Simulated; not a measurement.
## Relative stability

The two ends of one reaction step of CH7ClOSi, closed shell (PBE0-D4/def2-TZVP).

A:

```
11
angstrom
Si -0.5730 1.1302 -1.2959
C 0.2784 -1.5366 1.4117
H -1.6315 0.3584 -0.6214
H -1.1106 2.1205 -2.2571
Cl 0.5799 -0.1602 -2.4055
H 0.4815 -0.4717 1.5226
O 0.3008 1.8422 -0.1136
H 0.8460 -2.0966 2.1547
H 0.5713 -1.8589 0.4126
H -0.7862 -1.7216 1.5554
H 1.0433 2.3944 -0.3635
```

B:

```xyz
11
angstrom
Si -0.3198 -0.1670 -0.9689
C 0.1002 -1.3891 0.3626
H -1.4851 0.6864 -0.6384
H 0.8347 0.6563 -1.3985
Cl -0.8877 -1.2340 -2.6591
H 1.1186 2.2989 0.8633
O 0.4199 1.7405 1.2128
H 0.4003 -0.8592 1.2681
H 0.9175 -2.0369 0.0388
H -0.7643 -2.0182 0.5853
H -0.3342 2.3225 1.3340
```

Computed with an electronic-structure code (basis: def2-TZVPP); correlated methods freeze the cores. B3LYP uses VWN-RPA correlation.

Problem. Which structure is lower at CCSD(T), and by how much? (To be estimated.)

Solution. The calculation gives: A, by 91.2 kJ/mol (electronic energy, against the other). By their contacts, A is a complex of SiH₃ClO ([OH][SiH2][Cl]) + CH₄ and B is a complex of CH₅ClSi ([CH3][SiH2][Cl]) + H₂O.

All methods give the same order:

```
      method  E(B) − E(A) (kJ/mol)
       SPW92                  77.7
      PBE-D4                  82.7
     BLYP-D4                  93.4
   r2SCAN-D4                  91.8
      B97M-V                  93.5
     PBE0-D4                  84.4
    B3LYP-D4                  94.5
  r2SCAN0-D4                  91.3
    BHLYP-D4                  97.8
CAM-B3LYP-D4                  96.3
     wB97X-V                  90.4
     wB97M-V                  88.6
      B2PLYP                  96.5
    PBE-QIDH                  88.7
  RPA on PBE                  92.1
          HF                 108.8
         MP2                  92.4
        CCSD                  93.0
     CCSD(T)                  91.2
```

The T1 diagnostic stays at or below 0.010.

Labels in which every atom is bracketed show which atoms are joined, not bond orders.

For scale, one of the runs: CCSD(T)/def2-TZVPP, 244 basis functions, launched by `dft run in.yaml --threads 4 --pin off --events-out ev --progress --plain --max-ram 9574MiB`. Hardware: 4 CPU threads of an Intel Xeon, shared host. Wall time 2.1 min; peak host memory 4.7 GiB.
